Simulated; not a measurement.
An input meant for WCp2(SH)2 (C₁₀H₁₂S₂W) (charge 0, singlet).

```yaml
crystal:
  periodic: [false, false, false]
  atoms:
    - {symbol: W, position_ang: [0.249245, -0.003255, -0.024670]}
    - {symbol: C, position_ang: [-1.567423, -0.025705, 1.340439]}
    - {symbol: C, position_ang: [-0.777785, 1.119212, 1.730434]}
    - {symbol: C, position_ang: [0.415061, 0.600771, 2.342790]}
    - {symbol: C, position_ang: [0.385182, -0.811942, 2.286869]}
    - {symbol: C, position_ang: [-0.823799, -1.229449, 1.636688]}
    - {symbol: H, position_ang: [-2.587958, 0.009342, 0.945274]}
    - {symbol: H, position_ang: [-1.068575, 2.174663, 1.680091]}
    - {symbol: H, position_ang: [1.253063, 1.202984, 2.707660]}
    - {symbol: H, position_ang: [1.196898, -1.476273, 2.599795]}
    - {symbol: H, position_ang: [-1.156883, -2.263138, 1.489172]}
    - {symbol: C, position_ang: [-1.565411, -0.539451, -1.492465]}
    - {symbol: C, position_ang: [-0.362541, -1.130274, -1.971890]}
    - {symbol: C, position_ang: [0.531649, -0.044927, -2.308871]}
    - {symbol: C, position_ang: [-0.149072, 1.195338, -2.058274]}
    - {symbol: C, position_ang: [-1.430877, 0.890623, -1.540362]}
    - {symbol: H, position_ang: [-2.441268, -1.090506, -1.130569]}
    - {symbol: H, position_ang: [-0.156967, -2.199337, -2.089043]}
    - {symbol: H, position_ang: [1.550558, -0.150059, -2.692304]}
    - {symbol: H, position_ang: [0.274604, 2.196519, -2.188132]}
    - {symbol: H, position_ang: [-2.169702, 1.623452, -1.192555]}
    - {symbol: S, position_ang: [2.037732, 1.654602, 0.024813]}
    - {symbol: H, position_ang: [3.168846, 0.868277, 0.016913]}
    - {symbol: S, position_ang: [2.025112, -1.667449, -0.092006]}
    - {symbol: H, position_ang: [3.170323, -0.904041, -0.019785]}
basis:
  gaussian: {orbitals: def2-mTZVP, fitting: {mean_field: def2-universal-jkfit}}
total_charge: 1
magnetization: {spin_polarized: true, initial_magnetization: 5}
hamiltonian: {xc: {name: CAM-B3LYP}}
scf: {omitted_lower_state_checks: [starts]}
```

```sh
$ dft run in.yaml --threads 4 --pin off --events-out ev --progress --plain --max-ram 6963MiB
```

Shortened log:

```
Functional definition: CAM-B3LYP
1449 factors; integrals over basis functions are off by at most 4.9e-1 eV
1449 factors; integrals over basis functions are off by at most 4.0e-7 eV
mean field evaluation 1: about -34015.0229 eV, gradient 7.6e1 eV
mean field evaluation 2: about -33899.8602 eV, gradient 1.5e2 eV
mean field evaluation 4: about -34044.1050 eV, gradient 1.5e1 eV
mean field evaluation 8: about -34045.5191 eV, gradient 7.9e-1 eV
mean field evaluation 16: about -34045.5676 eV, gradient 8.0e-2 eV
mean field evaluation 32: about -34045.5695 eV, gradient 1.0e-3 eV
mean field -34045.56945851 eV, -1251.1516006846 hartree, gradient 2.4e-5 eV, S^2 8.768492; 0 other end points of the search recorded, 0 dependent functions left out
reference -34045.56963570 eV, -1251.1516071960 hartree; 61, 56 occupied and 245, 250 virtual orbitals, 1449 factors
Total energy: -34045.56963570 eV, -1251.1516071960 hartree
Checks for a lower state left out: starts
```

In this input the spin is set far too high (5 unpaired electrons typed, 0 in the singlet as meant). The run converged. The result belongs to that input, not to the species as meant.

In the def2 sets W takes a core potential; there is no spin–orbit coupling.

Time and hardware: the calculation behind this (25 atoms in its input) took 90 s (wall time) on 4 threads of Intel Xeon Platinum 8259CL. The host was shared, and the program was a development build.
